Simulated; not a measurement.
Reactions of C2H9NSn (`[CH3][SnH]([CH3])[NH2]`).

Program: an electronic-structure code. Geometries: PBE0-D4/def2-TZVP. ΔE: electronic, gas phase. CCSD(T)/CBS is the MP2 limit (def2-TZVPP, def2-QZVPP) plus CCSD(T) − MP2 in def2-TZVPP, frozen cores. This one scheme is used for every species, atoms too. For atomizations the MP2-based limit and the directly extrapolated one differ by several kJ/mol either way, and by 10 to 25 for some Ge, Se and Sn compounds, so smaller differences from it don't rank the levels. DFT in def2-TZVPP. Open shells (•) are unrestricted, without spin–orbit coupling. Spin–orbit coupling would lower the free atoms: a little for C; strongly for Sn. Elements past krypton have def2 core potentials. Bonds to I, Sn are less sure, by a few kJ/mol each and by 10 to 20 or more in all where they break to atoms, as the def2 sets lack core-valence functions. Each species was taken in one conformer, which may not be the lowest.

| reaction | CCSD(T)/CBS(def2) (kJ/mol) |
| --- | --- |
| `[CH3][SnH]([CH3])[NH2]` + `COCI` → `C[O][SnH]([CH3])[NH2]` + `CCI` | ? |
| `[CH3][SnH]([CH3])[NH2]` + SiH₄ → `[CH3][SnH]([CH3])[SiH3]` + NH₃ | -30 |
| `[CH3][SnH]([CH3])[NH2]` + `[AlH3]` → `[CH3][SnH]([CH3])[AlH2]` + NH₃ | -43 |
| `[CH3][SnH]([CH3])[NH2]` + H₂O → `[CH3][SnH]([NH2])[OH]` + CH₄ | -51 |
| `[CH3][SnH]([CH3])[NH2]` → CH₄ + `[CH3][Sn][NH2]` | ? |
| `[CH3][SnH]([CH3])[NH2]` + H₂ → `[CH3][SnH2][CH3]` + NH₃ | -20 |
| `[CH3][SnH]([CH3])[NH2]` + CH₄ → `[CH3][SnH]([CH3])[CH3]` + NH₃ | 17 |
| `[CH3][SnH]([CH3])[NH2]` + HCl → `[CH3][SnH]([CH3])[Cl]` + NH₃ | ? |
| `[CH3][SnH]([CH3])[NH2]` → 2 C• + 9 H• + N• + Sn• | 4397 |
| `[CH3][SnH]([CH3])[NH2]` + H–F → `[CH3][SnH]([NH2])[F]` + CH₄ | -89 |

**Question.** Fill in the missing values. (An estimate is asked.)

**Answer.** Computed: `[CH3][SnH]([CH3])[NH2]` + `COCI` → `C[O][SnH]([CH3])[NH2]` + `CCI`: -72.6 kJ/mol; `[CH3][SnH]([CH3])[NH2]` → CH₄ + `[CH3][Sn][NH2]`: -8.5 kJ/mol; `[CH3][SnH]([CH3])[NH2]` + HCl → `[CH3][SnH]([CH3])[Cl]` + NH₃: -111.9 kJ/mol.

Largest T1 diagnostic: 0.016, for `[CH3][Sn][NH2]`.

Wall times of runs on species here (2 to 14 atoms): PBE0-D4/def2-TZVPP single point (20 runs), 0.05 to 4 s each on 2 to 4 threads, plus one NVIDIA H100 GPU for 2 of the runs; PBE0-D4/def2-TZVP relaxation (20 runs), 0.15 s to 2 min each on 2 to 4 threads, plus one NVIDIA H100 GPU for 2 of the runs; MP2/def2-QZVPP single point (12 runs), 3.5 to 32 s each on 2 to 4 threads, plus one NVIDIA H100 GPU for 2 of the runs; PBE0-D4/def2-TZVP vibrational analysis (16 runs), 0.15 s to 3.5 min each on 2 to 4 threads. They ran on various AMD EPYC, Arm Neoverse and Intel Xeon processors (where recorded). Some hosts and some GPUs were shared with other jobs. The program was a development build.
